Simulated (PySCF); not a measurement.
**Electron correlation in At (astatine, neutral)**

Starting occupation: [Xe] 4f14 5d10 6s2 6p5, 6p1/2 with m_j = -1/2, +1/2, 6p3/2 with m_j = -1/2, +1/2, +3/2. Calculation: PySCF 2.14, in x2c-SVPall-2c with one added diffuse shell each of s, p type (8s12p7d2f, 93 functions); X2C-1e with screened-nucleus spin-orbit coupling, Gaussian nucleus. Frozen: [Kr] 4d10 4f14; 25 electrons correlated; the 22 highest virtual spinors left out.

MP2 pair energies summed by pair of shells (mhartree):

```csv
pair,energy,share (%)
5d3/2-5d5/2,-95.28,22.5
5d5/2-5d5/2,-71.02,16.7
5d3/2-5d3/2,-31.76,7.5
5d5/2-6s1/2,-23.55,5.6
6p1/2-6p3/2,-21.69,5.1
5d5/2-6p3/2,-19.16,4.5
6p3/2-6p3/2,-16.17,3.8
5d3/2-6s1/2,-15.56,3.7
5d5/2-6p1/2,-13.31,3.1
6p3/2-6s1/2,-13.07,3.1
5d3/2-6p3/2,-11.61,2.7
5d5/2-5p3/2,-11.37,2.7
5p3/2-5p3/2,-9.62,2.3
5d3/2-6p1/2,-8.91,2.1
5p1/2-5p3/2,-7.83,1.8
5d3/2-5p3/2,-7.34,1.7
6p1/2-6p1/2,-6.58,1.5
6p1/2-6s1/2,-6.43,1.5
5d5/2-5p1/2,-4.64,1.1
5d5/2-5s1/2,-4.62,1.1
6s1/2-6s1/2,-3.82,0.9
5d3/2-5p1/2,-3.10,0.7
5d3/2-5s1/2,-2.93,0.7
5p3/2-6s1/2,-2.34,0.6
5p3/2-6p1/2,-2.34,0.6
5p1/2-5p1/2,-1.97,0.5
5p3/2-5s1/2,-1.90,0.4
5p3/2-6p3/2,-1.75,0.4
5s1/2-5s1/2,-1.12,0.3
5p1/2-5s1/2,-0.87,0.2
```

Total MP2 correlation energy: -424.32 mhartree.

This basis was not built for core-valence correlation, so the inner-shell part is incomplete.

Time and hardware: the PySCF run behind this took 1.3 s of wall time on one thread of Arm Neoverse V1. The host was shared with other jobs, which can slow a run. Work shared with other runs, such as the integrals, isn't counted.
